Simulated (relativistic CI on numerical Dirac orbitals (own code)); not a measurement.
How well does a small relativistic CI reproduce N³⁺?

Calculated at this level of theory: Dirac-Coulomb-Breit CI, separate exchange-only KLI orbitals for each configuration, a model potential for QED, valence Slater integrals scaled by 0.85, P86 correlation estimate, and configurations built on the next ion tied to the tabulated ionisation energy (semi-empirical) (own radial code, finite nucleus).

Configuration list (outside the closed core 1s2): 2s², 2s3s, 2s3p, 2s2p, 2s3d, 2s4s, 2p², 2p3s, 2p3p, 2s4p, 2s4d, 2s4f, 3s², 3s3p, 3p². Levels of other configurations are missing.

| Configuration | Term (tabulated) | J | Measured (cm⁻¹) | Computed | Error | Purity (%) |
| --- | --- | --- | --- | --- | --- | --- |
| 2s² | 1S | 0 | 0.0 | 0 | 0 | 94 |
| 2s2p | 3P° | 0 | 67209.2 | 68926 | 1716 | 100 |
| 2s2p | 3P° | 1 | 67272.3 | 68986 | 1714 | 100 |
| 2s2p | 3P° | 2 | 67416.3 | 69127 | 1711 | 100 |
| 2s2p | 1P° | 1 | 130693.9 | 131390 | 696 | 100 |
| 2p² | 3P | 0 | 175535.4 | 177280 | 1744 | 100 |
| 2p² | 3P | 1 | 175608.1 | 177350 | 1742 | 100 |
| 2p² | 3P | 2 | 175732.9 | 177468 | 1735 | 100 |
| 2p² | 1D | 2 | 188882.5 | 192777 | 3894 | 99 |
| 2p² | 1S | 0 | 235369.3 | 235107 | -262 | 94 |
| 2s3s | 3S | 1 | 377284.8 | 377292 | 7 | 98 |
| 2s3s | 1S | 0 | 388854.6 | 387448 | -1406 | 96 |
| 2s3p | 1P° | 1 | 404522.4 | 407089 | 2566 | 91 |
| 2s3p | 3P° | 0 | 405971.6 | 406916 | 945 | 99 |
| 2s3p | 3P° | 1 | 405987.5 | 406927 | 939 | 98 |
| 2s3p | 3P° | 2 | 406022.8 | 406963 | 940 | 99 |
| 2s3d | 3D | 1 | 420045.8 | 420284 | 239 | 99 |
| 2s3d | 3D | 2 | 420049.6 | 420287 | 238 | 99 |
| 2s3d | 1D | 2 | 429159.6 | 429948 | 788 | 98 |
| 2p3s | 3P° | 0 | 465291.8 | 465902 | 610 | 99 |
| 2p3s | 3P° | 1 | 465371.0 | 465980 | 609 | 99 |
| 2p3s | 3P° | 2 | 465536.6 | 466144 | 608 | 99 |
| 2p3s | 1P° | 1 | 473029.3 | 473927 | 898 | 88 |
| 2p3p | 1P | 1 | 480884.2 | 482391 | 1507 | 100 |
| 2p3p | 3D | 2 | 484594.9 | 485768 | 1173 | 99 |
| 2p3p | 3D | 3 | 484746.2 | 485918 | 1172 | 99 |
| 2p3p | 3P | 0 | 494253.1 | 493722 | -531 | 100 |
| 2p3p | 3P | 1 | 494309.2 | 493775 | -534 | 100 |
| 2p3p | 3P | 2 | 494402.0 | 493864 | -538 | 100 |
| 2s4s | 1S | 0 | 495057.7 | 495216 | 159 | 79 |
| 2p3p | 3S † | 1 | 498045.5 | 488625 | -9421 | 77 |
| 2p3p | 1D | 2 | 499705.9 | 500732 | 1027 | 99 |
| 2s4p | 3P° | 2 | 503680.4 | 506924 | 3244 | 100 |
| 2s4p | 3P° | 1 | 503691.9 | 506910 | 3219 | 100 |
| 2s4p | 3P° | 0 | 503699.8 | 506904 | 3205 | 100 |
| 2s4p | 1P° | 1 | 507027.9 | 510283 | 3255 | 95 |
| 2s4d | 1D | 2 | 514647.7 | 515955 | 1307 | 99 |
| 2p3p | 1S | 0 | 515569.8 | 519756 | 4186 | 75 |
| 2s4f | 3F° | 2 | 516552.6 | 514971 | -1581 | 100 |
| 2s4f | 3F° | 3 | 516560.8 | 514972 | -1589 | 100 |
| 2s4f | 3F° | 4 | 516572.0 | 514972 | -1600 | 100 |
| 2s4f | 1F° † | 3 | 521862.8 | 515218 | -6645 | 100 |

Measured levels from Moore, Selected Tables of Atomic Spectra, NSRDS-NBS 3, section 4; pairs were made by configuration, J and term (by the parent term or in order of energy where a name repeats, and in order of energy where the table uses no LS term). Purity is the weight of the leading LS term in the computed level. The table was read from a scan.

Mean error of the excited levels by configuration (cm⁻¹): 2s2p 1459; 2p² 1771; 2s3s -700; 2s3p 1348; 2s3d 422; 2p3s 681; 2p3p -218 (933 without †); 2s4s 159; 2s4p 3231; 2s4d 1307; 2s4f -2854 (-1590 without †). Over the 41 excited levels shown the mean absolute error is 1754 cm⁻¹ and the largest 9421, and the median relative error of those above 1,000 cm⁻¹ is 0.31 %. Of these pairs 2 are doubtful; for the other 39 the mean difference is 1432 cm⁻¹ and the largest 4186. Even a pair in which no doubt was found can be wrongly paired or wrongly tabulated, most likely where its miss stands apart from the others of its configuration. Up to 521863 cm⁻¹ the extract of the source used here holds 51 excited levels; those that are not shown can miss by more.

† marks a pair whose pairing or tabulated value may be wrong. The reasons (energies in cm⁻¹) are:
- 2p3p 3S, J = 1 at 498045.5; 2s4f 1F°, J = 3 at 521862.8: in each case the tabulated value was read from a scan.

Configurations that consist of the next ion and one excited electron were tied to the ionisation energy of NIST ASD (77.4735 eV, measured).

Cost: the run behind this took 1.7 s on one thread (processor not recorded).
